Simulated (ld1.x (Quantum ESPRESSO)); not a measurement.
**Which change was made? (At, TM semilocal)**

astatine (At), norm-conserving Troullier–Martins (semilocal form), made with ld1.x (Quantum ESPRESSO) 7.5 (BP86, scalar-relativistic). Core [Xe] 4f14 5d10, reference 6s1 6p6. Waves: 6p (bound): rc 2.00 bohr; 6s (bound): rc 1.50 bohr. Local part: the s channel. Core correction: a·sin(br)/r model core inside 0.90 bohr.

Cutoffs, loose and tight: the cutoffs (Ry, on a coarse ladder) from which the occupation-weighted sum of valence levels, in a spherical-Bessel basis at the reference potential, stays within 10 and 1 mRy of its value at 400 Ry. They do not see the model core or the augmentation charge, which bear on the density cutoff. Test errors are all-electron minus pseudo excitation energies from the reference, over the configurations 6s2 6p5; 6s2 6p4; 6s2 6p3; 6s2 6p5.3; 6s2 6p2; 6s2 6p1; 6s1 6p5; variants that change the core or the reference have their own tests.

The base gives: outcome: generated; cutoff, loose: 45 Ry; cutoff, tight: 100 Ry; bound ghosts: none; largest test error (meV): -195.

(1) After one change the result is: outcome: generated; cutoff, loose: 260 Ry; cutoff, tight: over 300 Ry; bound ghosts: p; largest test error (meV): no test is counted, since the test run did not reproduce the reference configuration. Which change was it?
A. wave 6p (bound): rc 2.00 bohr becomes 6p (bound): rc 1.36 bohr
B. wave 6p (bound): rc 2.00 bohr becomes 6p (bound): rc 3.02 bohr
C. wave 6p (bound): rc 2.00 bohr becomes 6p (bound): rc 1.58 bohr

Results:

(1) A. The others give: wave 6p (bound): rc 2.00 bohr becomes 6p (bound): rc 3.02 bohr → outcome: generated; cutoff, loose: 35 Ry; cutoff, tight: 100 Ry; bound ghosts: none; largest test error (meV): -334 | wave 6p (bound): rc 2.00 bohr becomes 6p (bound): rc 1.58 bohr → outcome: generated; cutoff, loose: 100 Ry; cutoff, tight: 180 Ry; bound ghosts: none; largest test error (meV): -140.

Timing: 4 timed runs behind this took 1.9 to 2.7 s of wall time each, on one thread (processor not recorded).
